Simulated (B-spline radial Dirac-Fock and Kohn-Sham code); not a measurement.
**Core and valence levels of Ac²⁰⁺**

System: Ac²⁰⁺, [Xe] 4f14 5d1; nuclear rms radius 5.6697 fm (A = 227).

Input file task.json (cfg lists n, l and occupation; rrms is the nuclear radius in fm):

```json
{"items": [{
  "Z": 89,
  "q": 20,
  "cfg": [[1, 0, 2], [2, 0, 2], [2, 1, 6], [3, 0, 2], [3, 1, 6], [3, 2, 10], [4, 0, 2], [4, 1, 6], [4, 2, 10], [4, 3, 14], [5, 0, 2], [5, 1, 6], [5, 2, 1]],
  "A": 227,
  "rrms": 5.6697,
  "do": ["binding"]
}]}
```

Run with: `python xray_run.py task.json out`

Calculated with a radial B-spline solver, using ΔSCF Dirac-Fock with Breit, self-energy and vacuum polarisation, finite nucleus, configuration average. Correlation energy is missing from these numbers. Energies are counted from the vacuum level.

All terms are in eV, carry their sign (relaxation lowers the binding energy) and add up to the binding energy; ⟨r⟩ is the mean radius of the orbital in the initial state.

```tsv
subshell	−ε (Koopmans)	relaxation	Breit	QED	binding energy	⟨r⟩ (bohr)
K (1s)	107960.1	-90.68	-427.97	-227.59	107213.9	0.014
L1 (2s)	20451.4	-50.31	-52.25	-36.85	20312.0	0.059
L2 (2p1/2)	19687.0	-55.80	-86.23	-2.30	19542.6	0.048
L3 (2p3/2)	16432.4	-50.43	-47.30	-4.62	16330.0	0.058
M1 (3s)	5503.0	-24.56	-10.29	-8.68	5459.4	0.154
M2 (3p1/2)	5157.7	-26.00	-17.33	-0.79	5113.6	0.145
M3 (3p3/2)	4405.4	-23.13	-8.88	-1.22	4372.1	0.163
M4 (3d3/2)	3856.4	-26.55	-7.69	0.62	3822.7	0.141
M5 (3d5/2)	3702.3	-25.58	-5.08	0.23	3671.9	0.146
N1 (4s)	1726.2	-7.17	-2.43	-2.28	1714.4	0.336
N2 (4p1/2)	1570.8	-7.28	-4.12	-0.16	?	0.336
N3 (4p3/2)	1374.5	-5.95	-1.88	-0.27	1366.4	0.369
N4 (4d3/2)	1123.7	-6.22	-1.37	0.18	1116.3	0.368
N5 (4d5/2)	1086.8	-5.83	-0.75	0.09	1080.3	0.378
N6 (4f5/2)	759.2	-6.44	-0.11	0.16	752.8	0.368
N7 (4f7/2)	749.9	-6.23	0.16	0.12	743.9	0.373
O1 (5s)	682.5	-0.86	-0.66	-0.61	680.3	0.686
O2 (5p1/2)	615.5	-0.86	-1.04	-0.03	613.5	0.708
O3 (5p3/2)	564.0	-0.67	-0.47	-0.06	562.8	0.766
O4,5 (5d)	466.2	-0.50	-0.21	0.04	465.5	0.838
```

**Question.** Which binding energy belongs in the row of N2 (4p1/2)?

**Answer.** 1559.3 eV, the sum of the terms in that row (to rounding).

For the deepest level, K (1s), the Breit terms make up -0.399 % of the binding energy, QED -0.212 % and orbital relaxation -0.085 %.

Spin-orbit splittings: 2p 3212.6 eV, 3p 741.5 eV, 3d 150.9 eV, 4p 192.9 eV, 4d 35.98 eV, 4f 8.83 eV, 5p 50.74 eV.

Going to the tabulated ground configuration of the next ion removes an electron from O4,5 (5d), computed at 465.5 eV. NIST lists 470 ± 4 eV as the ionisation energy of this species (theoretical), +4.48 eV from the computed value. Where a p, d or f shell is open in either ion the computed value averages over both j values and all terms, while the table refers to the lowest levels; that difference holds spin-orbit splitting (largest in heavy or highly charged ions), term energies where several electrons share open shells, and correlation, and it can reach 10 % or more.
